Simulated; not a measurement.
Ionisation ladder of barium, from Ba XXIII to Ba XLIV. Each ion is in the ground configuration listed by NIST, and IE = E(next ion) - E(this ion). All-electron calculation, scalar-relativistic Kohn-Sham, PBEsol, spin-polarised, spherical densities, finite nucleus; open shells are filled with parallel spins first (spin-orbit coupling, left out, can overturn this in heavy ions); Fermi nuclear charge, rms radius 4.8378 fm. Program: a radial shooting solver on a logarithmic mesh with Libxc functionals.

| species | configuration | E (hartree) | IE, Delta-SCF (eV) | <r> HOMO (bohr) | IE, NIST (eV) | kind | error (eV) |
|---|---|---|---|---|---|---|---|
| Ba XXIII | [Ar] 3d10 4s2 4p4 | -7918.5439 | 720.33 | 0.633 | 717 | theory | +3.3 |
| Ba XXIV | [Ar] 3d10 4s2 4p3 | -7892.0722 | 764.34 | 0.626 | 752 | theory | +12.3 |
| Ba XXV | [Ar] 3d10 4s2 4p2 | -7863.9832 | 799.61 | 0.621 | 809 | theory | -9.4 |
| Ba XXVI | [Ar] 3d10 4s2 4p1 | -7834.5982 | 834.48 | 0.615 | 846 | theory | -11.5 |
| Ba XXVII | [Ar] 3d10 4s2 | -7803.9317 | 940.53 | 0.595 | 935 | theory | +5.5 |
| Ba XXVIII | [Ar] 3d10 4s1 | -7769.3679 | 980.70 | 0.591 | 976.6 | semi-emp. | +4.1 |
| Ba XXIX | [Ar] 3d10 | -7733.3277 | 1700.9 | 0.258 | 1695 | theory | +5.9 |
| Ba XXX | [Ar] 3d9 | -7670.8205 | 1785.4 | 0.255 | 1776 | theory | +9.4 |
| Ba XXXI | [Ar] 3d8 | -7605.2083 | 1871.1 | 0.252 | 1864 | theory | +7.1 |
| Ba XXXII | [Ar] 3d7 | -7536.4477 | 1957.8 | 0.249 | 1958 | theory | -0.2 |
| Ba XXXIII | [Ar] 3d6 | -7464.4992 | 2045.5 | 0.247 | 2047 | theory | -1.5 |
| Ba XXXIV | [Ar] 3d5 | -7389.3295 | 2160.0 | 0.243 | 2142 | theory | +18.0 |
| Ba XXXV | [Ar] 3d4 | -7309.9504 | 2252.6 | 0.241 | 2256 | theory | -3.4 |
| Ba XXXVI | [Ar] 3d3 | -7227.1688 | 2346.3 | 0.238 | 2349 | theory | -2.7 |
| Ba XXXVII | [Ar] 3d2 | -7140.9432 | 2441.0 | 0.236 | 2452 | theory | -11.0 |
| Ba XXXVIII | [Ar] 3d1 | -7051.2369 | 2536.6 | 0.233 | 2547 | theory | -10.4 |
| Ba XXXIX | [Ar] | -6958.0195 | 2846.8 | 0.261 | 2814 | theory | +32.8 |
| Ba XL | [Ne] 3s2 3p5 | -6853.4027 | 2931.4 | 0.259 | 2901 | theory | +30.4 |
| Ba XLI | [Ne] 3s2 3p4 | -6745.6762 | 3014.8 | 0.258 | 2994 | theory | +20.8 |
| Ba XLII | [Ne] 3s2 3p3 | -6634.8852 | 3125.4 | 0.256 | 3081 | theory | +44.4 |
| Ba XLIII | [Ne] 3s2 3p2 | -6520.0283 | 3212.7 | 0.254 | 3266 | theory | -53.3 |
| Ba XLIV | [Ne] 3s2 3p1 | -6401.9627 | 3298.7 | 0.253 | 3363 | theory | -64.3 |

Reference values: NIST Atomic Spectra Database (exp. = measured, semi-emp. = semi-empirical, theory = theoretical value adopted there). The ionisation energy per charge of the ion left behind rises most, in proportion, at Ba XXIX ([Ar] 3d10), from 35.025 to 58.652 eV. Open shells are spherical and high-spin; term and fine-structure splittings are not resolved. Spin-orbit splitting is averaged out at the scalar-relativistic level.

Timing: 23 timed runs behind this took 0.08 to 0.16 s of wall time each (median 0.11 s), on one thread (processor not recorded).
